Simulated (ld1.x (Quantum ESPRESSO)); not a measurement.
**Building the PAW potential for gold (PBE, fully relativistic).**

- Element: Au (Z = 79)
- Generator: ld1.x (Quantum ESPRESSO) 7.5
- Type: PAW
- Functional: PBE
- Relativity: fully relativistic
- Frozen core: [Xe]
- Valence charge: 25
- Reference configuration: 4f14 5d10 6s0.75 6p0.25
- Partial waves: 6s (bound): rcut 1.70, rcutus 2.30 bohr; 6s channel at 0.95 Ry: rcut 1.70, rcutus 2.30 bohr; 6p (bound): rcut 3.40, rcutus 3.75 bohr; 6p channel at 0.8 Ry: rcut 3.40, rcutus 3.75 bohr; 5d (bound): rcut 1.80, rcutus 2.50 bohr; 5d channel at 0.55 Ry: rcut 1.80, rcutus 2.50 bohr; 4f (bound): rcut 0.85, rcutus 1.05 bohr; 4f channel at -3.45 Ry: rcut 0.85, rcutus 1.05 bohr
- Local potential: all-electron potential smoothed inside 2.85 bohr (lloc = -1)
- Core correction: Bessel-smoothed model core inside 0.95 bohr
- Augmentation charge: PSQ, inside the norm-conserving radii

Open shells are filled in proportion to 2j + 1 (rel_dist='average').

All-electron outer shells of the reference configuration (PBE, scalar-relativistic, ld1.x):

| shell | level (eV) | outermost node (bohr) | outermost maximum (bohr) |
| --- | --- | --- | --- |
| 5s | -108.98 | 0.48 | 0.84 |
| 4f | -81.73 | – | 0.37 |
| 5p | -60.40 | 0.52 | 0.96 |
| 5d | -7.48 | 0.56 | 1.21 |
| 6s | -6.22 | 1.11 | 2.29 |
| 6p | -1.12 | 1.32 | 3.60 |

Q: Does the generator finish with these settings?

A: No. ld1.x (Quantum ESPRESSO) 7.5 stopped with "compute_chi: phi_in too large before r_c": the pseudo-wave handed to the routine for χ is out of range inside the radius.

Timing: the calculation behind this lasted 0.29 s of wall time on one thread (processor not recorded).
